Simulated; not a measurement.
Input (wB97X-V/def2-TZVP):

Input:
```yaml
crystal:
  periodic: [false, false, false]
  atoms:
    - {symbol: C, position_ang: [0.00444035, -0.01369454, -0.61558859]}
    - {symbol: Cl, position_ang: [1.50876048, 0.02454684, 0.11902958]}
    - {symbol: Cl, position_ang: [-1.51032767, -0.01971347, 0.09823698]}
basis:
  gaussian:
    orbitals: def2-TZVP
hamiltonian:
  xc: {name: wB97X-V}
magnetization: {spin_polarized: true, initial_magnetization: 2}
relax: {f_tol: 0.003, max_steps: 100}
```

Output:

```
Functional definition: wB97X-V
integrals: 0.04 GiB planned
706 factors; their error is unknown
integrals: 0.08 GiB planned
127 factors; integrals over basis functions are off by at most 1.1e-5 eV
mean field: 0.55 GiB planned
mean field evaluation 1: about -26074.8318 eV, gradient 7.2e0 eV
mean field evaluation 2: about -26075.3010 eV, gradient 3.9e0 eV
mean field evaluation 4: about -26075.4453 eV, gradient 8.7e-1 eV
mean field evaluation 8: about -26075.4633 eV, gradient 3.5e-2 eV
mean field evaluation 16: about -26075.5141 eV, gradient 8.7e-5 eV
mean field -26075.51413519 eV, -958.2574698500 hartree, gradient 8.7e-5 eV, S^2 2.009099; 0 other end points of the search recorded, 0 dependent functions left out
the calculation of the forces begins
reference -26075.51413437 eV, -958.2574698198 hartree; 21, 19 occupied and 84, 86 virtual orbitals, 706 factors
relax step   1: F+E_penalty+E_count = -26075.51413519 eV  Δ(F+E_penalty+E_count) = +0.000e0 eV  max|allowed force component| = 2.608e-1 eV/Å  Δτ_max = 0.0000 Å  (32 SCF iters, accepted)
these checks for a lower state are left out or cut short: starts, cluster_reference, orbital_swaps, neighbouring_geometries, increment
integrals: 0.04 GiB planned
706 factors; their error is unknown
integrals: 0.08 GiB planned
127 factors; integrals over basis functions are off by at most 1.1e-5 eV
mean field: 0.55 GiB planned
mean field -26075.51601494 eV, -958.2575389294 hartree, gradient 2.5e-5 eV, S^2 2.009086; 0 other end points of the search recorded, 0 dependent functions left out
the calculation of the forces begins
reference -26075.51601412 eV, -958.2575388994 hartree; 21, 19 occupied and 84, 86 virtual orbitals, 706 factors
relax step   2: F+E_penalty+E_count = -26075.51601494 eV  Δ(F+E_penalty+E_count) = -1.880e-3 eV  max|allowed force component| = 1.404e-1 eV/Å  Δτ_max = 0.0056 Å  (36 SCF iters, accepted)
these checks for a lower state are left out or cut short: starts, cluster_reference, orbital_swaps, neighbouring_geometries, increment
integrals: 0.04 GiB planned
706 factors; their error is unknown
integrals: 0.08 GiB planned
127 factors; integrals over basis functions are off by at most 1.1e-5 eV
mean field: 0.55 GiB planned
mean field evaluation 32: about -26075.5168 eV, gradient 2.5e-5 eV
mean field -26075.51679622 eV, -958.2575676409 hartree, gradient 2.5e-5 eV, S^2 2.009081; 0 other end points of the search recorded, 0 dependent functions left out
the calculation of the forces begins
reference -26075.51679540 eV, -958.2575676109 hartree; 21, 19 occupied and 84, 86 virtual orbitals, 706 factors
relax step   3: F+E_penalty+E_count = -26075.51679622 eV  Δ(F+E_penalty+E_count) = -7.813e-4 eV  max|allowed force component| = 2.089e-2 eV/Å  Δτ_max = 0.0051 Å  (36 SCF iters, accepted)
these checks for a lower state are left out or cut short: starts, cluster_reference, orbital_swaps, neighbouring_geometries, increment
integrals: 0.04 GiB planned
706 factors; their error is unknown
integrals: 0.08 GiB planned
127 factors; integrals over basis functions are off by at most 1.1e-5 eV
mean field: 0.55 GiB planned
mean field -26075.51681403 eV, -958.2575682955 hartree, gradient 4.3e-5 eV, S^2 2.009084; 0 other end points of the search recorded, 0 dependent functions left out
the calculation of the forces begins
reference -26075.51681321 eV, -958.2575682655 hartree; 21, 19 occupied and 84, 86 virtual orbitals, 706 factors
relax step   4: F+E_penalty+E_count = -26075.51681403 eV  Δ(F+E_penalty+E_count) = -1.781e-5 eV  max|allowed force component| = 8.151e-3 eV/Å  Δτ_max = 0.0008 Å  (26 SCF iters, accepted)
these checks for a lower state are left out or cut short: starts, cluster_reference, orbital_swaps, neighbouring_geometries, increment
integrals: 0.04 GiB planned
706 factors; their error is unknown
integrals: 0.08 GiB planned
127 factors; integrals over basis functions are off by at most 1.1e-5 eV
mean field: 0.55 GiB planned
mean field -26075.51681839 eV, -958.2575684559 hartree, gradient 3.6e-5 eV, S^2 2.009087; 0 other end points of the search recorded, 0 dependent functions left out
the calculation of the forces begins
reference -26075.51681758 eV, -958.2575684259 hartree; 21, 19 occupied and 84, 86 virtual orbitals, 706 factors
relax step   5: F+E_penalty+E_count = -26075.51681839 eV  Δ(F+E_penalty+E_count) = -4.365e-6 eV  max|allowed force component| = 5.518e-5 eV/Å  Δτ_max = 0.0007 Å  (26 SCF iters, accepted)
integrals: 0.04 GiB planned
706 factors; their error is unknown
integrals: 0.08 GiB planned
127 factors; integrals over basis functions are off by at most 1.1e-5 eV
mean field: 0.55 GiB planned
mean field -26075.51681839 eV, -958.2575684559 hartree, gradient 3.6e-5 eV, S^2 2.009087; 1 other end points of the search recorded, 0 dependent functions left out
the calculation of the forces begins
reference -26075.51681758 eV, -958.2575684259 hartree; 21, 19 occupied and 84, 86 virtual orbitals, 706 factors
Total energy: -26075.51681758 eV, -958.2575684259 hartree
Atom 0 at     0.004437    -0.013686    -0.615186 Å, force    -0.000000     0.000000     0.000012 eV/Å
Atom 1 at     1.498743     0.024395     0.118759 Å, force     0.000055     0.000001    -0.000006 eV/Å
Atom 2 at    -1.500307    -0.019571     0.098105 Å, force    -0.000055    -0.000001    -0.000006 eV/Å
Dipole moment:    -0.000551     0.001700     0.076402 e Å
```

This is an excited triplet: at this geometry the singlet lies 0.44 eV lower at RI-MP2/CBS(aug-cc-pV(T+d)Z,aug-cc-pV(Q+d)Z)+[CCSD(T)-MP2]/aug-cc-pV(T+d)Z.
